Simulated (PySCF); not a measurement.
Settings: PySCF, density fitting, no solvent, no relativity; the PBE0-D3(BJ)/def2-TZVP geometry of a molecule is the same in every run. Shieldings use GIAOs. B97-2: 21 % exact exchange; KT3: no exact exchange.

Mean 13C shielding (ppm):

```csv
molecule,B97-2/pcSseg-2,KT3/pcSseg-2
CC(F)(F)F,105.3,103.9
FCC(F)F,81.7,79.5
FC(F)(F)C(Cl)Cl,78.3,75.6
C[C@H]1CS1,156.1,153.8
Clc1cccs1,49.9,?
C=CSC,94.8,98.5
Clc1ccsc1,52.0,59.4
```

Task: Predict the missing value of `Clc1cccs1` from the other molecules.

Result: The functional change moves the other 6 molecules by +0.4 ppm on average (standard deviation 4.2), which puts `Clc1cccs1` at 49.9 + 0.4 = 50.3 ppm. A straight line through the pairs, y = 0.935x + 6.56, gives 53.2 ppm. The run gave 56.9 ppm: the mean change misses by 6.6, the line by 3.7 ppm.

Task: Which of the two rules would one have trusted beforehand?

Result: Leaving out each listed molecule in turn and predicting it from the rest, the mean change misses by 4.11 ppm on average and the line by 4.76; so neither has a clear lead.

Task: How even is the effect, and which conclusions about the order would change?

Result: Among the 6 molecules with both values given it runs from -2.7 ppm for `FC(F)(F)C(Cl)Cl` to +7.4 ppm for `Clc1ccsc1`; `Clc1cccs1` moves by +7.0 ppm, inside this range. The change is not of one sign for all. No pair among the 6 changes order.

The figures describe these molecules alone; neither level is taken as the truth.

Wall-clock times with 8 to 10 atoms in the input: B97-2/pcSseg-2 NMR shielding (7 runs), 8.1 to 54 s each; KT3/pcSseg-2 NMR shielding (7 runs), 13 to 73 s each. They ran on one thread of various AMD EPYC, Arm Neoverse and Intel Xeon processors. The times give a sense of scale, and aren't a controlled comparison. The hosts were shared with other jobs, which can slow a run.
